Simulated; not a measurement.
CH4OZn, singlet, geometry from GFN2-xTB (such geometries of metal compounds can be far from the true shape). Base run: PBE/STO-3G.

Input for the program:
Input:
```yaml
crystal:
  periodic: [false, false, false]
  atoms:
    - {symbol: Zn, position_ang: [-0.01725634, 0.01469602, 0.17610893]}
    - {symbol: C, position_ang: [-0.16999058, 1.58529776, -1.03868649]}
    - {symbol: H, position_ang: [-0.89438198, 2.31293583, -0.69757834]}
    - {symbol: H, position_ang: [-0.47857034, 1.23277719, -2.01677520]}
    - {symbol: H, position_ang: [0.78322230, 2.08823604, -1.14561464]}
    - {symbol: O, position_ang: [0.23277667, -1.66790958, 0.45013089]}
    - {symbol: H, position_ang: [0.26515014, -2.24333970, 1.20777220]}
basis:
  gaussian:
    orbitals: STO-3G
hamiltonian:
  xc: pbe
```

Each row names what was changed in the base input (with any setting that the change needs).

| change | ΔE vs base (kcal/mol) | <S^2> |
|---|---|---|
| base | 0.000 | 0.000 |
| charge = 0; multiplicity = 5 | 36.93 | 6.002 |
| reference = unrestricted | -15.47 | 0.871 |
| charge = 2; multiplicity = 1 | 430.5 | 0.000 |
| charge = -1; multiplicity = 2; reference = restricted open-shell | 121.9 | 0.750 |
| charge = 1; multiplicity = 2 | 53.91 | 0.784 |
| charge = -1; multiplicity = 2 | 113.3 | 1.729 |
| charge = 1; multiplicity = 4 | 111.1 | 3.753 |
| charge = 1; multiplicity = 4; reference = restricted open-shell | 111.4 | 3.750 |
| charge = 0; multiplicity = 3 | -18.42 | 2.023 |
| charge = 1; multiplicity = 2; reference = restricted open-shell | 55.08 | 0.750 |

All states are at the same geometry, so the differences are vertical. Another spin state of an ion may lie lower. Anions depend strongly on diffuse functions, and one that lies above the neutral species isn't bound at this level. A row whose <S^2> is well above S(S+1) is a mixture of spin states.
